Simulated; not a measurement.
`C[N](C)[Zn][NH2]` + `[CH3][Mo]([NH2])(=[S])=[S]` → `[CH3][Zn][N](C)C` + `[NH2][Mo]([NH2])(=[S])=[S]`  (redistribution)

Calculated with an electronic-structure code (gas phase, PBE0-D4/def2-TZVP geometries, no zero-point term in ΔE). CCSD(T)/CBS adds triple-zeta CCSD(T) − MP2 to the extrapolated MP2 energy (def2 sets, frozen cores). Functionals use def2-TZVPP. HSE06 is defined as in plane-wave codes. Elements past krypton have def2 core potentials. For Mo outer-core shells are correlated without core-valence functions, which leaves a few kJ/mol of doubt a bond. Scalar relativity is left out up to krypton. Each species was taken in one conformer, which may not be the lowest.

`C[N](C)[Zn][NH2]`:

Cartesian coordinates in Å:
```
C -0.641 1.361 -0.877
N 0.009 0.449 0.024
C 0.735 1.130 1.060
Zn -0.073 -1.346 -0.132
N -0.232 -3.130 -0.392
H 0.079 2.029 -1.378
H -1.364 2.009 -0.354
H -1.189 0.829 -1.659
H 1.520 1.787 0.650
H 1.223 0.424 1.737
H 0.077 1.768 1.673
H 0.597 -3.645 -0.650
H -0.740 -3.665 0.297
```

`[CH3][Mo]([NH2])(=[S])=[S]`:

```xyz
10

C     1.413    0.606    0.157
Mo   -0.375   -0.436    0.500
N    -1.458   -0.177   -1.044
S     0.191   -2.442    0.762
S    -1.204    0.432    2.223
H     1.184    1.664    0.010
H     1.895    0.199   -0.735
H     2.079    0.493    1.015
H    -2.195    0.513   -1.097
H    -1.531   -0.853   -1.792
```

`[CH3][Zn][N](C)C`:

Cartesian coordinates in Å:
```
C 1.583 1.417 2.145
Zn 0.574 0.513 0.775
N -0.382 -0.341 -0.515
C -0.455 -1.769 -0.648
C -1.146 0.336 -1.524
H 0.994 2.219 2.595
H 2.499 1.851 1.737
H 1.862 0.719 2.938
H -0.070 -2.115 -1.622
H 0.129 -2.273 0.127
H -1.491 -2.140 -0.568
H -0.796 0.095 -2.542
H -2.215 0.066 -1.486
H -1.085 1.423 -1.412
```

`[NH2][Mo]([NH2])(=[S])=[S]`:

```xyz
9

N     1.513   -0.398    0.533
Mo   -0.382   -0.116    0.454
N    -0.908    0.582   -1.253
S    -1.326   -1.979    0.713
S    -0.888    1.306    1.920
H     1.963   -1.264    0.279
H     2.171    0.296    0.853
H    -0.967    1.566   -1.463
H    -1.177    0.006   -2.036
```

**Question.** Is it downhill or uphill in electronic energy at CCSD(T)/CBS, and by how much? (An estimate is asked.)

**Answer.** The calculation gave: Downhill: ΔE = -7.5 kcal/mol.

**Question.** What do these levels give: HSE06-D4, BLYP, r2SCAN, PBE0, SCS-MP2/def2-TZVPP, CCSD/CBS(def2)? (Estimate.)

**Answer.** The program gave: HSE06-D4 -10.1, BLYP -11.1, r2SCAN -10.6, PBE0 -10.1, SCS-MP2/def2-TZVPP -7.9, CCSD/CBS(def2) -6.4 kcal/mol.

Largest T1 diagnostic among the species: 0.025, so the coupled-cluster value is less sure than usual.

From BLYP to BHLYP (50 % exact exchange), in def2-TZVPP and without D4, ΔE moves by +2.1 kcal/mol. In def2-TZVPP, CCSD(T) changes the Hartree–Fock value by −1.2 kcal/mol (the triples alone add −1.0 kcal/mol) and MP2 by −2.4 kcal/mol. At CCSD(T), def2-SVP lies −4.5 kcal/mol from the extrapolated value and def2-TZVPP −0.2 kcal/mol.

Wall times of runs on species here (9 to 14 atoms): PBE0-D4/def2-TZVPP single point (4 runs), 4.3 to 7.5 s each on 2 to 4 threads; CCSD(T)/def2-SVP single point (2 runs), 14 to 15 s each on 4 threads; PBE0-D4/def2-TZVP relaxation (4 runs), 29 to 75 s each on 2 to 4 threads, plus one NVIDIA H100 GPU for one of the runs; PBE0-D4/def2-TZVP vibrational analysis (4 runs), 2.3 to 5.4 min each on 2 to 4 threads, plus one NVIDIA H100 GPU for one of the runs; CCSD(T)/def2-TZVPP single point (2 runs), 5.9 to 6.8 min each on 4 threads. They ran on Arm Neoverse V1 or Arm Neoverse V2 (where recorded). Some hosts and some GPUs were shared with other jobs. The program was a development build.
